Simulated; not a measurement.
Atom: palladium atom, Pd (charge 0, singlet).

Quantity: ionisation energy (to the doublet state of charge +1; each state is the SCF solution reached for its spin), in eV. Valence correlation only, unless marked. Open shells are spin-unrestricted. No spin-orbit coupling. The frozen core is the preceding noble-gas configuration, with the filled d and f shells of earlier blocks. In def2 rows, elements after Kr have scalar-relativistic effective core potentials. CBS(X,Y): correlation extrapolated as X^-3; Hartree-Fock from the larger set.

```json
[
 {"level": "SVWN5/def2-TZVPD", "program": "unnamed code", "ionisation energy (eV)": "9.18"}
]
```

Problem. Estimate the value at CCSD(T)/CBS(def2-TZVPPD,def2-QZVPPD) as computed with an electronic-structure code.

Solution. 8.47 eV, so SVWN5/def2-TZVPD differs from it by 0.71 eV.
